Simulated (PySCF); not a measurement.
**Shieldings and the share of exact exchange**

Molecule: `CN(C)[SiH2][SeH]`, C2H9NSeSi.

Molfile (atoms numbered from 1):
```
C2H9NSeSi
     RDKit          3D

 14 13  0  0  0  0  0  0  0  0999 V2000
   -1.5541   -0.5824    0.7659 C   0  0  0  0  0  0  0  0  0  0  0  0
   -0.3822    0.1729    0.4022 N   0  0  0  0  0  0  0  0  0  0  0  0
   -0.5795    1.5997    0.3407 C   0  0  0  0  0  0  0  0  0  0  0  0
    1.0675   -0.5674   -0.1718 Si  0  0  0  0  0  4  0  0  0  0  0  0
    2.8867    0.4016    0.8386 Se  0  0  0  0  0  2  0  0  0  0  0  0
   -1.9543   -0.2470    1.7412 H   0  0  0  0  0  0  0  0  0  0  0  0
   -2.3706   -0.4814    0.0236 H   0  0  0  0  0  0  0  0  0  0  0  0
   -1.3152   -1.6526    0.8531 H   0  0  0  0  0  0  0  0  0  0  0  0
   -1.2516    1.9010   -0.4872 H   0  0  0  0  0  0  0  0  0  0  0  0
   -1.0229    1.9755    1.2812 H   0  0  0  0  0  0  0  0  0  0  0  0
    0.3839    2.1150    0.2065 H   0  0  0  0  0  0  0  0  0  0  0  0
    1.3409   -0.4253   -1.6387 H   0  0  0  0  0  0  0  0  0  0  0  0
    0.9478   -2.0111    0.1798 H   0  0  0  0  0  0  0  0  0  0  0  0
    3.5593    0.6643   -0.4413 H   0  0  0  0  0  0  0  0  0  0  0  0
  1  2  1  0
  2  3  1  0
  2  4  1  0
  4  5  1  0
  1  6  1  0
  1  7  1  0
  1  8  1  0
  3  9  1  0
  3 10  1  0
  3 11  1  0
  4 12  1  0
  4 13  1  0
  5 14  1  0
M  END
```

GIAO shieldings (ppm, equivalent atoms averaged) in PySCF 2.14 on the PBE0-D3(BJ)/def2-SVP geometry, basis pcSseg-1, gas phase, non-relativistic:

```csv
functional,exact exchange (%),σ(C1/C3),σ(N2),σ(Si4),σ(Se5)
BLYP,0,134.3,222.9,343.3,2032.5
BP86,0,138.9,229.6,351.3,2077.2
PBE,0,139.5,229.5,352.7,2084.0
PBE0,25,145.2,242.3,367.6,2145.1
mPW1PW91,25,144.4,241.6,366.2,2136.7
BHandHLYP,50,145.9,247.4,374.7,2152.4
HF,100,155.6,265.4,411.6,2255.0
```

Q: Fit each shielding as a line in the percentage of exact exchange.

A: σ(C1/C3) = 138.4 + 0.18 x (rms 2.0 ppm); σ(N2) = 229.0 + 0.38 x (rms 3.0 ppm); σ(Si4) = 349.4 + 0.61 x (rms 3.6 ppm); σ(Se5) = 2073.0 + 1.86 x (rms 20.5 ppm). The functionals also differ in their semilocal parts, which the line can't hold; Hartree–Fock has no correlation at all.

Q: What does the line predict for B3LYP (20 %), and what does the run give?

A: σ(C1/C3): 142.0 predicted, 139.5 computed; σ(N2): 236.6 predicted, 234.1 computed; σ(Si4): 361.6 predicted, 355.3 computed; σ(Se5): 2110.2 predicted, 2085.4 computed ppm.

Run times: 8 timed runs behind this (inputs of 14 atoms) needed 12 to 34 s of wall time each (median 23 s), on one thread of Intel Xeon Platinum 8259CL. Of these: HF/pcSseg-1 NMR shielding, 12 s; PBE0/pcSseg-1 NMR shielding, 21 s; mPW1PW91/pcSseg-1 NMR shielding, 22 s; B3LYP/pcSseg-1 NMR shielding, 23 s; PBE/pcSseg-1 NMR shielding, 34 s; BLYP/pcSseg-1 NMR shielding, 34 s. The times give a sense of scale, and aren't a controlled comparison. The hosts were shared with other jobs, which can slow a run.
